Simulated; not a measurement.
Reactions of `[BH2][AlH][OH]`.

Gas-phase electronic energies from the program, PBE0-D4/def2-TZVP geometries. CCSD(T)/CBS is the MP2 limit (def2-TZVPP, def2-QZVPP) plus CCSD(T) − MP2 in def2-TZVPP, frozen cores. This one scheme is used for every species. Functionals use def2-TZVPP. B3LYP here is the variant with VWN-RPA as its local correlation; programs differ in this. For Br, Ge outer-core shells are correlated without core-valence functions, which leaves a few kJ/mol of doubt a bond. Scalar relativity is left out up to krypton. Each species was taken in one conformer, which may not be the lowest. Close contacts that the SMILES don't draw, and that count in the energies: O···B 1.66 Å in `BC(O)O`; B···O 1.72 Å in `BOC(B)O`.

| reaction | HF/CBS(def2) (kJ/mol) | B3LYP-D4 (kJ/mol) | B2PLYP (kJ/mol) | CCSD/CBS(def2) (kJ/mol) |
| --- | --- | --- | --- | --- |
| `[BH2][AlH][OH]` + `BC(O)O` → `BOC(B)O` + `[OH][AlH2]` | -166 | -159 | -158 | -152 |
| `[BH2][AlH][OH]` + `BO` → `B[O][AlH][OH]` + BH₃ | -188 | -171 | -174 | -169 |
| `[BH2][AlH][OH]` + `[CH3][GeH2][O]C=O` → `B[O][GeH2][CH3]` + `O=[CH][AlH][OH]` | -103 | -108 | -110 | -109 |
| `[BH2][AlH][OH]` + `BCN[SiH3]` → `B[CH2][AlH][OH]` + `BN[SiH3]` | -276 | -297 | -302 | -293 |
| `[BH2][AlH][OH]` + `[SiH3]O[Si]Br` → `[BH2][AlH][O][SiH3]` + `O[Si]Br` | -17 | -9 | -12 | -10 |

Q: Give the CCSD(T)/CBS values in the same order. (An estimate is asked.)

A: the program gave: -152, -167, -109, -299, -9 kJ/mol.

Largest T1 diagnostic: 0.015, for `O=[CH][AlH][OH]`.

Wall times of runs on species here (4 to 12 atoms): PBE0-D4/def2-TZVPP single point (16 runs), 0.45 to 9.6 s each; PBE0-D4/def2-TZVP vibrational analysis (15 runs), 3.5 s to 3.5 min each. They ran on 2 to 4 threads of various Arm Neoverse and Intel Xeon processors (where recorded). Some hosts were shared, so the times are rough. The program was a development build.
